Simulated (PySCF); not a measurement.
Highest orbital energy against ionisation energy along group 16

Calculated with PySCF 2.14, no spin-orbit coupling. Each cell gives −ε(HOMO) / ΔSCF in eV; NIST values include spin-orbit coupling, (s) semi-empirical, (t) theoretical.

| species | UHF | LDA | PBE | PBE0 | r2SCAN | NIST (lowest levels) |
| --- | --- | --- | --- | --- | --- | --- |
| O(2+) (x2c-TZVPPall, spin-free X2C) | 55.785 / 54.601 | 44.976 / 55.412 | 45.055 / 55.264 | 47.893 / 55.298 | 46.122 / 55.596 | 54.936 (s) |
| S(2+) (x2c-TZVPPall, spin-free X2C) | 34.704 / 34.139 | 28.843 / 34.866 | 28.944 / 34.826 | 30.565 / 34.864 | 29.463 / 35.006 | 34.86 ± 0.04 (s) |
| Se(2+) (x2c-TZVPPall, spin-free X2C) | 31.449 / 30.992 | 26.319 / 31.755 | 26.286 / 31.569 | 27.771 / 31.629 | 26.800 / 31.825 | 31.697 ± 0.019 |
| Te(2+) (x2c-TZVPPall, spin-free X2C) | 27.309 / 26.928 | 23.047 / 27.694 | 22.962 / 27.474 | 24.241 / 27.538 | 23.359 / 27.636 | 27.84 ± 0.04 |
| Po(2+) (x2c-TZVPPall, spin-free X2C) | 26.005 / 25.652 | 21.992 / 26.433 | 21.869 / 26.179 | 23.097 / 26.246 | 22.260 / 26.324 | 27.3 ± 0.7 (s) |

How far is −ε(HOMO) from ΔSCF on average for each method, and why?

UHF 0.59 eV; LDA -6.20 eV; PBE -6.04 eV; PBE0 -4.40 eV; r2SCAN -5.68 eV. Hartree-Fock orbital energies lack relaxation and so exceed the ΔSCF value; semilocal functionals have convex E(N) from self-interaction, so their HOMO lies far too high; exact exchange moves hybrids part of the way back.

Timing: 5 of the runs behind this (PySCF) took 1 to 8 s of wall time each (median 4.2 s), on one thread of Arm Neoverse V1. The hosts were shared with other jobs. Work shared with other runs, such as the integrals, isn't counted.
